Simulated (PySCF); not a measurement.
All of these have the formula C7H12BN. The calculation used TDDFT PBE0/def2-SVPD, vertical, gas phase, core orbitals frozen in the response in PySCF 2.14.0, density-fitted response routines. Geometries: PBE0-D3(BJ)/def2-SVP; one conformer of each isolated species. Triplets are in the Tamm–Dancoff approximation.

A. `C#CB(N)C1CCCC1`
B. `CC1CCB(C#N)CC1`
C. `C1=CBN(C(C)C)C=C1`
D. `C[NH2+][BH2-]C1=CC=CC=C1`

Lowest singlet levels (six at most, fewer where fewer were computed) with oscillator strengths:

1. 4.99 eV (f 0.167); 5.93 eV (f 0.055); 5.98 eV (f 0.001); 6.34 eV (f 0.003); 6.61 eV (f 0.020); 6.70 eV (f 0.006); T1 3.38 eV
2. 5.31 eV (f 0.002); 5.68 eV (f 0.101); 5.99 eV (f 0.006); 6.09 eV (f 0.019); 6.45 eV (f 0.017); 6.49 eV (f 0.057); T1 4.01 eV
3. 4.70 eV (f 0.000); 5.67 eV (f 0.002); 5.84 eV (f 0.000); 6.10 eV (f 0.024); 6.59 eV (f 0.032); 6.61 eV (f 0.065); T1 4.32 eV
4. 5.38 eV (f 0.000); 6.05 eV (f 0.065); 6.61 eV (f 0.001); 6.70 eV (f 0.003); 7.11 eV (f 0.003); 7.12 eV (f 0.096); T1 4.54 eV

Question: Match each spectrum to its molecule.

Answer: 1 = C, 2 = D, 3 = B, 4 = A.
- A: S1 at 5.38 eV, HOMO→LUMO (86%), HOMO-1→LUMO (10%); Löwdin shares by element: HOMO (one of a set within 0.03 eV) carbon 78% or more, boron 7%; LUMO carbon 46% or more, boron 23%, nitrogen 14% (atoms not listed hold the other 17%); HOMO -7.75 and LUMO -0.50 eV.
- B: S1 at 4.70 eV, HOMO→LUMO (94%); Löwdin shares by element: HOMO carbon 36% or more, boron 15% (atoms not listed hold the other 49%); LUMO boron 35%, carbon 27% or more, nitrogen 18% (atoms not listed hold the other 20%); HOMO -8.38 and LUMO -2.11 eV; point group Cs, 2 of its 6 listed states under f = 0.0005.
- C: S1 at 4.99 eV, HOMO→LUMO (90%); Löwdin shares by element: HOMO carbon 60% or more, boron 14% (atoms not listed hold the other 27%); LUMO carbon 56% or more, nitrogen 15% (atoms not listed hold the other 29%); HOMO -6.41 and LUMO -0.72 eV.
- D: S1 at 5.31 eV, HOMO→LUMO+1 (44%), HOMO-1→LUMO (25%), HOMO-1→LUMO+2 (11%); Löwdin shares by element: HOMO carbon 66% or more (atoms not listed hold the other 34%); LUMO hydrogen 23% or more, boron 13%, carbon 9% or more (atoms not listed hold the other 55%); HOMO -6.62 and LUMO -0.17 eV.
A and D have S1 within 0.08 eV of each other; their strongest listed levels stand at 7.12 eV (f 0.096) and 5.68 eV (f 0.101).

Timing: 4 timed runs behind this (TDDFT PBE0/def2-SVPD; inputs of 21 atoms) took 5.2 to 18 min of wall time each, on one thread of various Arm Neoverse and Intel Xeon processors. The hosts were shared with other jobs, which can slow a run.
